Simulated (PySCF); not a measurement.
Structure problem from calculated spectra and properties.

Elements present: C, F, H, N and Si. Monoisotopic mass: 146.0132 u.

- UV, strongest line: among the 8 lowest singlet transitions: S2 at 6.47 eV (192 nm, f = 0.211) [TDDFT wB97X-D/def2-SVPD]
- Polarisability: 98.5 au [wB97X-D/def2-SVPD]
- Rotational structure: rotational constants A, B, C: 1.902, 1.132, 0.722 GHz [GFN2-xTB]
- 1H NMR: chemical shifts (computed TMS as zero) by class: 6.34 (1 H), 5.26 (3 H), 4.56 (3 H) ppm [GIAO PBE0/pcSseg-1]
- Dipole: 3.29 D [wB97X-D/def2-SVPD]
- 13C NMR: chemical shifts (computed TMS as zero) by class: 177.0 (1 C), 143.3 (1 C), 110.9 (1 C) ppm [GIAO PBE0/pcSseg-1]

Gas-phase values; electronic properties from PySCF, density fitting. Levels stand in brackets. Geometry: GFN2-xTB; no solvent, vibrations or thermal averaging. NMR values are class means; diastereotopic atoms form classes of their own.

Q: Which formula fits the mass and the elements?

A: C3H7FN2Si2 (calculated 146.0132). No other formula that holds each of these elements comes within 0.0003 u with a fitting electron parity and a possible valence count.

Q: Propose a structure and show how it fits.

A: Numbering: `[F:1][c:2]1[cH:3][c:4]([SiH3:5])[n:6]([SiH3:7])[n:8]1`. Its formula, C3H7FN2Si2, gives 3 degrees of unsaturation: 1 ring and 2 π bonds in the structure found (Kekulé form). 3 carbons fall into 3 classes; from least to most shielded: aromatic C–F carbon [C2] (177.0 ppm), substituted aromatic carbon [C4] (143.3 ppm), aromatic CH carbon [C3] (110.9 ppm). Hydrogen classes from least to most shielded: 1 H on an aromatic CH carbon, C3 (6.34 ppm), 3 H on an SiH3 silicon, Si7 (5.26 ppm), 3 H on an SiH3 silicon, Si5 (4.56 ppm). By its constants the optimised geometry is an asymmetric top. Structure: `Fc1cc([SiH3])n([SiH3])n1`. Computed isomers that give other values at the same levels: `N#C/C=C\N([SiH3])[SiH2]F` (13C chemical shifts (computed TMS as zero) by class: 154.0 (1 C), 125.9 (1 C), 76.3 (1 C) ppm). The assignments are read from this structure; whether some other isomer fits the data as well wasn't checked.

Wall-clock times with 15 atoms in the input: PBE0/pcSseg-1 NMR shielding (2 runs), 27 to 39 s each; TDDFT wB97X-D/def2-SVPD, 96 s. They ran on one thread of various Arm Neoverse and Intel Xeon processors. This isn't a like-for-like benchmark. The hosts were shared with other jobs.
